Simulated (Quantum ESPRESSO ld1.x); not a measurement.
Input (ld1.x (Quantum ESPRESSO 7.5)):

```
 &input
    zed=84.0,
    iswitch=1,
    rel=1,
    dft='RXC-VWN',
    config='[Hg] 6p3 7s0 5f0 6d0 7p0',
    verbosity='high',
    prefix='ld1',
    max_out_wfc=37,
    file_charge='ld1.rho',
 /
```

Command: `OMP_NUM_THREADS=1 ld1.x < ld1.in > ld1.out`

Standard output:

```
     Program LD1 v.7.5 starts

     --------------------------- All-electron run ----------------------------

     scalar relativistic calculation

     atomic number is 84.00
     dft =RXC-VWN   lsd =0 sic =0 latt =0  beta=0.20 tr2=1.0E-14
     Exchange-correlation= RXC-VWN
                           (   3   2   0   0   0   0   0)
     mesh =2131 r(mesh) = 100.40211 a.u. xmin = -8.00 dx = 0.00800
     1 Ry =  13.60569312 eV, c = 137.03599908

     n l     nl                  e(Ry)          e(Ha)          e(eV)
     1 0     1S 1( 2.00)   -6807.720530319   -3403.860265160 -92623.7564026
     2 0     2S 1( 2.00)   -1230.402394117    -615.201197058 -16740.4773922
     2 1     2P 1( 6.00)   -1051.226994659    -525.613497329 -14302.6718919
     3 0     3S 1( 2.00)    -299.283981398    -149.641990699  -4071.9660075
     3 1     3P 1( 6.00)    -248.195377468    -124.097688734  -3376.8701404
     4 0     4S 1( 2.00)     -70.038001159     -35.019000579   -952.9155507
     4 1     4P 1( 6.00)     -53.271666141     -26.635833071   -724.7979417
     3 2     3D 1(10.00)    -197.575305712     -98.787652856  -2688.1489782
     5 0     5S 1( 2.00)     -13.225707315      -6.612853657   -179.9449151
     5 1     5P 1( 6.00)      -8.424073164      -4.212036582   -114.6153543
     4 2     4D 1(10.00)     -34.318810257     -17.159405129   -466.9312007
     6 0     6S 1( 2.00)      -1.853997741      -0.926998871    -25.2249243
     5 2     5D 1(10.00)      -3.085155383      -1.542577691    -41.9756774
     4 3     4F 1(14.00)     -13.421783930      -6.710891965   -182.6126733
     6 1     6P 1( 3.00)      -0.970943862      -0.485471931    -13.2103642
     7 0     7S 1( 0.00)      -0.381450854      -0.190725427     -5.1899033
     5 3     5F 1( 0.00)      -0.070010849      -0.035005424     -0.9525461
     6 2     6D 1( 0.00)      -0.261324526      -0.130662263     -3.5555013
     7 1     7P 1( 0.00)      -0.217195447      -0.108597723     -2.9550946

     final scf error:  7.8E-15 reached in  32 iterations

     Etot =  -44266.664216 Ry,  -22133.332108 Ha, -602278.648898 eV

     Ekin =   50215.543438 Ry,   25107.771719 Ha,  683217.274016 eV
     Encl = -110691.747236 Ry,  -55345.873618 Ha,-1506037.944145 eV
     Eh   =   16898.715741 Ry,    8449.357870 Ha,  229918.740540 eV
     Exc  =    -689.176158 Ry,    -344.588079 Ha,   -9376.719309 eV

     normalization and overlap integrals

     s(1S/1S) =  1.000000  <r> =   0.0156  <r2> =    0.0003  r(max) =   0.0095
     s(1S/2S) = -0.042990
     s(1S/3S) = -0.018869
     s(1S/4S) = -0.009441
     s(1S/5S) = -0.004449
     s(1S/6S) = -0.001693
     s(1S/7S) = -0.000647
     s(2S/2S) =  1.000000  <r> =   0.0656  <r2> =    0.0051  r(max) =   0.0553
     s(2S/3S) = -0.012246
     s(2S/4S) = -0.005832
     s(2S/5S) = -0.002719
     s(2S/6S) = -0.001032
     s(2S/7S) = -0.000394
     s(2P/2P) =  1.000000  <r> =   0.0599  <r2> =    0.0044  r(max) =   0.0464
     s(2P/3P) = -0.009459
     s(2P/4P) = -0.004277
     s(2P/5P) = -0.001867
     s(2P/6P) = -0.000597
     s(2P/7P) = -0.000229
     s(3S/3S) =  1.000000  <r> =   0.1693  <r2> =    0.0328  r(max) =   0.1565
     s(3S/4S) = -0.004288
     s(3S/5S) = -0.001926
     s(3S/6S) = -0.000726
     s(3S/7S) = -0.000277
     s(3P/3P) =  1.000000  <r> =   0.1715  <r2> =    0.0341  r(max) =   0.1565
     s(3P/4P) = -0.003574
     s(3P/5P) = -0.001505
     s(3P/6P) = -0.000478
     s(3P/7P) = -0.000183
     s(4S/4S) =  1.000000  <r> =   0.3712  <r2> =    0.1555  r(max) =   0.3511
     s(4S/5S) = -0.001377
     s(4S/6S) = -0.000509
     s(4S/7S) = -0.000194
     s(4P/4P) =  1.000000  <r> =   0.3964  <r2> =    0.1785  r(max) =   0.3713
     s(4P/5P) = -0.001095
     s(4P/6P) = -0.000342
     s(4P/7P) = -0.000131
     s(3D/3D) =  1.000000  <r> =   0.1554  <r2> =    0.0282  r(max) =   0.1281
     s(3D/4D) = -0.002624
     s(3D/5D) = -0.000903
     s(3D/6D) = -0.000177
     s(5S/5S) =  1.000000  <r> =   0.8103  <r2> =    0.7352  r(max) =   0.7567
     s(5S/6S) = -0.000313
     s(5S/7S) = -0.000118
     s(5P/5P) =  1.000000  <r> =   0.9217  <r2> =    0.9568  r(max) =   0.8396
     s(5P/6P) = -0.000202
     s(5P/7P) = -0.000077
     s(4D/4D) =  1.000000  <r> =   0.4149  <r2> =    0.1985  r(max) =   0.3743
     s(4D/5D) = -0.000726
     s(4D/6D) = -0.000141
     s(6S/6S) =  1.000000  <r> =   2.0152  <r2> =    4.5665  r(max) =   1.7810
     s(6S/7S) = -0.000055
     s(5D/5D) =  1.000000  <r> =   1.1735  <r2> =    1.5861  r(max) =   1.0012
     s(5D/6D) = -0.000075
     s(4F/4F) =  1.000000  <r> =   0.4290  <r2> =    0.2190  r(max) =   0.3346
     s(4F/5F) = -0.000010
     s(6P/6P) =  1.000000  <r> =   2.6171  <r2> =    7.7686  r(max) =   2.2282
     s(6P/7P) = -0.000031
     s(7S/7S) =  1.000000  <r> =   5.1465  <r2> =   29.6882  r(max) =   4.6144
     s(5F/5F) =  1.000000  <r> =  13.8977  <r2> =  226.2518  r(max) =  11.9554
     s(6D/6D) =  1.000000  <r> =   4.8067  <r2> =   26.7454  r(max) =   3.9321
     s(7P/7P) =  1.000000  <r> =   7.0172  <r2> =   55.6462  r(max) =   6.2039

     ------------------------ End of All-electron run ------------------------
```

Run on one thread of a shared host, so times are rough (Intel(R) Xeon(R) Processor @ 2.60GHz): 0.86 s of CPU time, 0.88 s wall, 32 iterations on 2131 mesh points.
